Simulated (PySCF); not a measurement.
C₁₀H₇O (charge -1).
InChI=1S/C10H8O/c11-10-6-5-8-3-1-2-4-9(8)7-10/h1-7,11H/p-1

Method: PBE0-D3(BJ)/def2-SVP geometry optimisation, gas phase in PySCF.

Masses are those of the commonest isotopes; rigid-rotor values at the optimised geometry. 

**Question.** Give the principal moments of inertia and the rotational constants in GHz.

**Answer.** Ia = 175.39, Ib = 605.49, Ic = 780.87 u·Å²; 505379 MHz·u·Å²/I gives 2881, 834.7 and 647.2 MHz, that is A = 2.8815, B = 0.8347, C = 0.6472 GHz.

**Question.** What kind of rotor is it?

**Answer.** An asymmetric top; Ray's κ = -0.832.

**Question.** Is it planar, by Δ = Ic − Ia − Ib?

**Answer.** Planar: Δ = Ic − Ia − Ib = -0.01 u·Å². For a rigid frame Δ = −2 Σ m c², so it vanishes when all atoms lie in the ab plane; here none is more than 0.01 Å from it.

**Question.** Where do the levels up to J = 5 lie, in MHz?

**Answer.** Above 0(0,0):
J = 1: 1(0,1) 1482, 1(1,1) 3529, 1(1,0) 3716
J = 2: 2(0,2) 4433, 2(1,2) 6305, 2(1,1) 6867, 2(2,1) 13008, 2(2,0) 13020
J = 3: 3(0,3) 8830, 3(1,3) 10462, 3(1,2) 11586, 3(2,2) 17453, 3(2,1) 17515, 3(3,1) 28164, 3(3,0) 28164
J = 4: 4(0,4) 14638, 4(1,4) 15991, 4(1,3) 17862, 4(2,3) 23371, 4(2,2) 23552, 4(3,2) 34114, 4(3,1) 34118, 4(4,1) 49077, 4(4,0) 49077
J = 5: 5(0,5) 21816, 5(1,5) 22883, 5(1,4) 25681, 5(2,4) 30753, 5(2,3) 31166, 5(3,3) 41561, 5(3,2) 41575, 5(4,2) 56514, 5(4,1) 56514, 5(5,1) 75754, 5(5,0) 75754
Those of J = 1 are B + C, A + C and A + B.

**Question.** Predict some low-J microwave lines.

**Answer.** The dipole components (about the centre of mass, as the species is charged) are |μa| = 5.51 D, |μb| = 1.59 D, |μc| = 0.00 D; the mirror of this Cs structure is the ab plane, so μc vanishes by symmetry (the 0.01 D computed is a residue) and there are no c-type lines. Intensities carry the squares of the components, which stand as 1.00 : 0.08 (a : b). Some lines, for components of 0.1 D or more:

```tsv
type	branch	J(Ka,Kc)	MHz	lower level (cm⁻¹)
b	R	4(1,3) ← 3(2,2)	409	0.582
a	Q	3(1,2) ← 3(1,3)	1124	0.349
a	R	2(1,2) ← 1(1,1)	2776	0.118
a	R	2(0,2) ← 1(0,1)	2951	0.049
b	R	4(0,4) ← 3(1,3)	4176	0.349
a	R	3(0,3) ← 2(0,2)	4397	0.148
a	R	3(1,2) ← 2(1,1)	4719	0.229
b	R	2(1,2) ← 1(0,1)	4823	0.049
a	R	4(0,4) ← 3(0,3)	5808	0.295
a	R	4(3,1) ← 3(3,0)	5954	0.939
b	Q	3(2,2) ← 3(1,3)	6992	0.349
b	Q	4(3,1) ← 4(2,2)	10566	0.786
b	Q	3(3,0) ← 3(2,1)	10650	0.584
b	Q	4(3,2) ← 4(2,3)	10743	0.780
b	R	4(4,0) ← 3(3,1)	20914	0.939
```

Whether it is a minimum is left open (no frequencies). The geometry's basis has no diffuse functions, a weakness for an anion. These are rigid-rotor constants of the computed structure; measured ground-state constants (B0) also hold zero-point vibration.

Cost: about 4 min of CPU time on one thread; the machine was shared, so the figure is rough. That covers the optimisation of the geometry.
